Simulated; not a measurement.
Results of a calculation; reference values are marked as such.
Ts I, 117 electrons, occupied as [Rn] 5f14 6d9 7s2 7p6 (a chosen configuration; the ground configuration is not known).

Code: a radial shooting solver on a logarithmic mesh with Libxc functionals. Model: scalar-relativistic Kohn-Sham, revPBE, spin-polarised, spherical densities, finite nucleus; open shells are filled with parallel spins first (spin-orbit coupling, left out, can overturn this in heavy ions); Fermi nuclear charge, rms radius 6.13 fm (estimated from 0.836 A^(1/3) + 0.57 fm).

Energy parts (hartree):
| part | energy |
|---|---|
| total | -52888.8275 |
| kinetic | 73100.1213 |
| electron-nucleus | -143690.9625 |
| Hartree | 18446.4082 |
| exchange-correlation | -744.3945 |

Orbitals (lengths in bohr, moments of r in powers of bohr; r(max) is where P^2 peaks; r(90%) holds 90 % of the orbital's charge):
| orbital | occ. | eigenvalue (hartree) | r(max) | <1/r> | <r^2> | r(90%) |
|---|---|---|---|---|---|---|
| 1s up | 1 | -7985.099 | 0.004617 | 211.7 | 0.0001192 | 0.0173 |
| 1s down | 1 | -7985.099 | 0.004617 | 211.7 | 0.0001192 | 0.0173 |
| 2s up | 1 | -1664.039 | 0.03127 | 49.91 | 0.001723 | 0.0601 |
| 2s down | 1 | -1664.037 | 0.03127 | 49.91 | 0.001723 | 0.0601 |
| 2p up | 3 | -1206.347 | 0.02996 | 33.37 | 0.001900 | 0.0647 |
| 2p down | 3 | -1206.345 | 0.02996 | 33.37 | 0.001900 | 0.0647 |
| 3s up | 1 | -451.4087 | 0.09150 | 17.51 | 0.01134 | 0.147 |
| 3s down | 1 | -451.4076 | 0.09150 | 17.51 | 0.01134 | 0.147 |
| 3p up | 3 | -330.1030 | 0.1018 | 13.09 | 0.01422 | 0.166 |
| 3p down | 3 | -330.1020 | 0.1018 | 13.09 | 0.01422 | 0.166 |
| 3d up | 5 | -263.3810 | 0.08482 | 11.66 | 0.01228 | 0.159 |
| 3d down | 5 | -263.3792 | 0.08482 | 11.66 | 0.01228 | 0.159 |
| 4s up | 1 | -132.4283 | 0.2033 | 7.610 | 0.05058 | 0.303 |
| 4s down | 1 | -132.4262 | 0.2033 | 7.610 | 0.05058 | 0.303 |
| 4p up | 3 | -93.26772 | 0.2319 | 5.986 | 0.06627 | 0.348 |
| 4p down | 3 | -93.26598 | 0.2319 | 5.986 | 0.06627 | 0.348 |
| 4d up | 5 | -67.94082 | 0.2351 | 5.323 | 0.07171 | 0.367 |
| 4d down | 5 | -67.93873 | 0.2351 | 5.323 | 0.07171 | 0.367 |
| 4f up | 7 | -45.33590 | 0.1973 | 4.945 | 0.06407 | 0.358 |
| 4f down | 7 | -45.33387 | 0.1973 | 4.945 | 0.06407 | 0.358 |
| 5s up | 1 | -36.37996 | 0.4031 | 3.621 | 0.1918 | 0.582 |
| 5s down | 1 | -36.37542 | 0.4031 | 3.621 | 0.1918 | 0.582 |
| 5p up | 3 | -23.19594 | 0.4683 | 2.891 | 0.2641 | 0.685 |
| 5p down | 3 | -23.19203 | 0.4684 | 2.891 | 0.2641 | 0.685 |
| 5d up | 5 | -13.80163 | 0.5135 | 2.477 | 0.3345 | 0.780 |
| 5d down | 5 | -13.79787 | 0.5136 | 2.477 | 0.3344 | 0.780 |
| 5f up | 7 | -5.32946 | 0.5553 | 2.068 | 0.4501 | 0.930 |
| 5f down | 7 | -5.32377 | 0.5553 | 2.069 | 0.4494 | 0.929 |
| 6s up | 1 | -7.74759 | 0.7830 | 1.696 | 0.7495 | 1.15 |
| 6s down | 1 | -7.73489 | 0.7826 | 1.698 | 0.7481 | 1.15 |
| 6p up | 3 | -3.95287 | 0.9530 | 1.302 | 1.162 | 1.44 |
| 6p down | 3 | -3.92979 | 0.9521 | 1.304 | 1.160 | 1.44 |
| 6d up | 5 | -1.28027 | 1.172 | 0.9766 | 1.995 | 1.93 |
| 6d down | 4 | -1.25435 | 1.172 | 0.9753 | 2.005 | 1.94 |
| 7s up | 1 | -0.98470 | 1.653 | 0.7104 | 3.745 | 2.61 |
| 7s down | 1 | -0.96889 | 1.657 | 0.7062 | 3.782 | 2.62 |
| 7p up | 3 | -0.25910 | 2.298 | 0.4644 | 8.447 | 4.02 |
| 7p down | 3 | -0.25508 | 2.311 | 0.4608 | 8.557 | 4.04 |

The highest occupied level is 7p down at -6.941 eV. Spin moment in Bohr magnetons: 1. The density falls to 0.001 e/bohr^3 at r = 4.81 bohr.

The calculation behind this took 0.33 s of wall time on one thread (processor not recorded).
